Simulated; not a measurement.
The numbers below are computed, except where a source is named.
All-electron atom: Ni+ in [Ar] 3d9.

Level of theory: Dirac Kohn-Sham, LDA (Slater exchange, Perdew-Wang correlation), spin-unpolarised, spherical densities, point nucleus; open shells fill j = l - 1/2 first (a radial shooting solver on a logarithmic mesh with Libxc functionals).

Energy parts (eV):
part                      energy
total                 -41303.194
kinetic                41952.323
electron-nucleus      -99207.463
Hartree                17606.929
exchange-correlation   -1654.982

Orbitals (lengths in bohr, moments of r in powers of bohr; r(90%) holds 90 % of the orbital's charge):
orbital  occ.  eigenvalue (eV)       <r^4>  <1/r>  r(90%)
1s1/2       2        -8196.543  0.00004005  28.05  0.0968
2s1/2       2        -982.0746    0.008790  6.086   0.380
2p1/2       2        -858.2008    0.006368  6.046   0.350
2p3/2       4        -840.7501    0.006696  5.920   0.354
3s1/2       2        -113.8258      0.6795  1.914    1.12
3p1/2       2         -76.2198      0.9286  1.781    1.21
3p3/2       4         -74.0339      0.9819  1.750    1.22
3d3/2       4         -13.4239       7.492  1.314    1.92
3d5/2       5         -13.2015       7.796  1.304    1.94

The highest occupied level is 3d5/2 at -13.202 eV. For comparison, the ionisation energy in NIST's Atomic Spectra Database is 18.169 eV (measured). In exact Kohn-Sham theory the highest level is minus the ionisation energy, but local and semilocal functionals leave it too shallow, through self-interaction and a potential that decays too fast; potentials with the right tail come closer.

Beside tabulated values, note that spin-unpolarised runs miss the spin-polarisation part of the exchange energy of open shells.

Run time: the calculation behind this took 0.11 s (wall time) on one thread (processor not recorded).
